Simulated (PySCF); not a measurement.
## Bond length, frequency and bond energy of HAt by level of theory

State: ¹Σ⁺ (singlet), closed shell. Set-up: H def2-SVP, At def2-SVP with ECP60; scalar-relativistic core potentials (PySCF 2.14). De refers to H + At in their high-spin ground configurations, without counterpoise correction. A positive dipole means H(−)At(+).

```json
{"Level": "RHF", "Re (Å)": "1.690", "ωe (cm⁻¹)": "2275", "De (eV)": "1.90", "μ (D)": "-0.18"}
{"Level": "RHF-MP2", "Re (Å)": "1.693", "ωe (cm⁻¹)": "2214", "De (eV)": "2.75", "μ (D)": "n/a"}
{"Level": "RHF-SCS-MP2", "Re (Å)": "1.697", "ωe (cm⁻¹)": "2196", "De (eV)": "2.78", "μ (D)": "n/a"}
{"Level": "RHF-CCSD", "Re (Å)": "1.703", "ωe (cm⁻¹)": "2146", "De (eV)": "2.83", "μ (D)": "n/a"}
{"Level": "RHF-CCSD(T)", "Re (Å)": "1.704", "ωe (cm⁻¹)": "2134", "De (eV)": "2.87", "μ (D)": "n/a"}
{"Level": "LDA", "Re (Å)": "1.720", "ωe (cm⁻¹)": "2101", "De (eV)": "3.61", "μ (D)": "-0.29"}
{"Level": "PBE", "Re (Å)": "1.724", "ωe (cm⁻¹)": "2086", "De (eV)": "3.10", "μ (D)": "-0.15"}
{"Level": "revPBE", "Re (Å)": "1.725", "ωe (cm⁻¹)": "2080", "De (eV)": "3.00", "μ (D)": "-0.12"}
{"Level": "r²SCAN", "Re (Å)": "1.710", "ωe (cm⁻¹)": "2151", "De (eV)": "3.05", "μ (D)": "-0.21"}
{"Level": "TPSSh", "Re (Å)": "1.712", "ωe (cm⁻¹)": "2149", "De (eV)": "3.16", "μ (D)": "-0.12"}
{"Level": "PBE0", "Re (Å)": "1.707", "ωe (cm⁻¹)": "2171", "De (eV)": "3.00", "μ (D)": "-0.19"}
{"Level": "ωB97X", "Re (Å)": "1.703", "ωe (cm⁻¹)": "2205", "De (eV)": "2.96", "μ (D)": "-0.13"}
```

The bond length runs from 1.690 Å (RHF) to 1.725 Å (revPBE). De spans 1.90 eV (RHF, mean field) to 3.61 eV (LDA, local density). Correlation at CCSD(T) changes the Hartree–Fock bond energy by +0.97 eV; the triples alone change it by +0.04 eV.

Correlated steps freeze 4 core orbitals. Correlated levels converge slowly with the basis: in double zeta they bind strong bonds too weakly, by up to about 1 eV, and carry superposition errors of some tenths. Spin–orbit coupling is left out, which matters for elements this heavy, above all for dissociation energies. Where the molecule has an RHF reference, its open-shell atoms are computed with UHF.
